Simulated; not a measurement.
Reactions of `[CH3][Cd][Br]`.

Gas-phase electronic energies from the program, PBE0-D4/def2-TZVP geometries. CBS: MP2 limit from def2 TZ/QZ plus the TZ coupled-cluster correction, frozen cores. This one scheme is used for every species. DFT in def2-TZVPP. def2 core potentials past Kr. For Br, Cd outer-core shells are correlated without core-valence functions, which leaves a few kJ/mol of doubt a bond. Scalar relativity is left out up to krypton. One conformer a species, not always the lowest.

```
                                                          reaction  CCSD(T)/CBS(def2) (kJ/mol)
                     `[CH3][Cd][Br]` + HCl → `[CH3][Cd][Cl]` + HBr                           ?
                     `[CH3][Cd][Br]` + NH₃ → `[NH2][Cd][Br]` + CH₄                          -3
                       `[CH3][Cd][Br]` + H–F → `[F][Cd][Br]` + CH₄                           ?
                      `[CH3][Cd][Br]` + H–F → `[CH3][Cd][F]` + HBr                         106
                      `[CH3][Cd][Br]` + HCl → `[Cl][Cd][Br]` + CH₄                        -132
                    `[CH3][Cd][Br]` + NH₃ → `[CH3][Cd][NH2]` + HBr                         168
                     `[CH3][Cd][Br]` + H₂O → `[CH3][Cd][OH]` + HBr                           ?
`[CH3][Cd][Br]` + `COB(O)C(C)C` → `[CH3][Cd][CH](C)C` + `COB(O)Br`                         122
      `[CH3][Cd][Br]` + `CC(C)(C)O` → `[CH3][Cd][O]C(C)(C)C` + HBr                         141
           `[CH3][Cd][Br]` + `O[SiH3]` → `[SiH3][O][Cd][Br]` + CH₄                         -39
```

Q: Fill in the missing values. (Best estimate.)

A: The calculation gave: `[CH3][Cd][Br]` + HCl → `[CH3][Cd][Cl]` + HBr: +22.7 kJ/mol; `[CH3][Cd][Br]` + H–F → `[F][Cd][Br]` + CH₄: -42.8 kJ/mol; `[CH3][Cd][Br]` + H₂O → `[CH3][Cd][OH]` + HBr: +144.6 kJ/mol.

Largest T1 diagnostic: 0.014, for `[CH3][Cd][F]`.

Wall-clock times of runs on species here (2 to 19 atoms): PBE0-D4/def2-TZVPP single point (21 runs), 0.15 to 10 s each on 2 to 4 threads, plus one NVIDIA H100 GPU for 3 of the runs; PBE0-D4/def2-TZVP vibrational analysis (18 runs), 0.8 s to 2.1 min each on 2 to 4 threads, plus one NVIDIA H100 GPU for one of the runs. They ran on various AMD EPYC and Arm Neoverse processors (where recorded). Some hosts and some GPUs were shared, so the times are rough. The program was a development build.
